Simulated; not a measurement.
Reactions of `[CH3][GeH2][NH][SiH3]`.

Gas-phase electronic energies from the program, PBE0-D4/def2-TZVP geometries. CBS: MP2 limit from def2 TZ/QZ plus the TZ coupled-cluster correction, frozen cores. This one scheme is used for every species, atoms too. For atomizations the MP2-based limit and the directly extrapolated one differ by several kJ/mol either way, and by 10 to 25 for some Ge, Se and Sn compounds, so smaller differences from it don't rank the levels. DFT in def2-TZVPP. No spin–orbit coupling; open shells (•) take unrestricted orbitals. Spin–orbit coupling would lower the free atoms: a little for C, Si; clearly for Ge. def2 core potentials past Kr. For Br, Ge, In, Se outer-core shells are correlated without core-valence functions, so the limit isn't a true one: a few kJ/mol of doubt a bond, and 10 to 20 or more in all where bonds break to atoms. Scalar relativity is left out up to krypton. Each species was taken in one conformer, which may not be the lowest.

```
                                                                      reaction  PBE0-D4 (eV)  B2PLYP (eV)  CCSD/CBS(def2) (eV)
              `[CH3][GeH2][NH][SiH3]` → `[CH2]` (triplet) + `[SiH3][NH][GeH3]`          4.85         4.78                 4.79
                                `[CH3][GeH2][NH][SiH3]` → `C[N]([SiH3])[GeH3]`          0.77         0.80                 0.82
               `[CH3][GeH2][NH][SiH3]` + H₂Se → `[CH3][GeH2][SeH]` + `N[SiH3]`         -0.55        -0.51                -0.48
           `[CH3][GeH2][NH][SiH3]` + `NC(N)O` → `COC(N)N` + `[SiH3][NH][GeH3]`          0.77         0.76                 0.81
    `[CH3][GeH2][NH][SiH3]` + `C[SiH2]O` → `C[SiH2][O][GeH2][CH3]` + `N[SiH3]`         -0.30        -0.34                -0.32
                  `[CH3][GeH2][NH][SiH3]` + H–F → `[CH3][GeH2][F]` + `N[SiH3]`         -0.50        -0.61                -0.48
`[CH3][GeH2][NH][SiH3]` + `[Br][InH2]` → `[CH3][InH][Br]` + `[SiH3][NH][GeH3]`          0.07         0.03                 0.04
                          `[CH3][GeH2][NH][SiH3]` → C• + Ge• + 9 H• + N• + Si•         43.22        43.11                43.31
           `[CH3][GeH2][NH][SiH3]` + `C[SeH]` → `[CH3][GeH2][Se]C` + `N[SiH3]`         -0.54        -0.48                -0.47
        `[CH3][GeH2][NH][SiH3]` + `NCOC=O` → `[CH3][GeH2][O]C=O` + `NCN[SiH3]`         -0.21        -0.22                -0.21
```

(1) Give the CCSD(T)/CBS values in the same order. (Estimate.)

Largest T1 diagnostic: 0.015, for `NCOC=O`.

## Answers

(1) The calculation gave: 4.91, 0.81, -0.48, 0.82, -0.31, -0.45, 0.03, 43.77, -0.48, -0.21 eV.

Wall times of runs on species here (2 to 15 atoms): PBE0-D4/def2-TZVPP single point (20 runs), 0.15 to 20 s each on 2 to 4 threads, plus one NVIDIA H100 GPU for one of the runs; PBE0-D4/def2-TZVP relaxation (20 runs), 0.76 s to 3 min each on 2 to 4 threads, plus one NVIDIA H100 GPU for one of the runs; CCSD(T)/def2-TZVPP single point (20 runs), 0.25 s to 8.2 min each on 2 to 4 threads, plus one NVIDIA H100 GPU for 2 of the runs; PBE0-D4/def2-TZVP vibrational analysis (17 runs), 1.2 s to 9.5 min each on 2 to 4 threads. They ran on various AMD EPYC, Arm Neoverse and Intel Xeon processors (where recorded). Some hosts and some GPUs were shared, and the program was a development build.
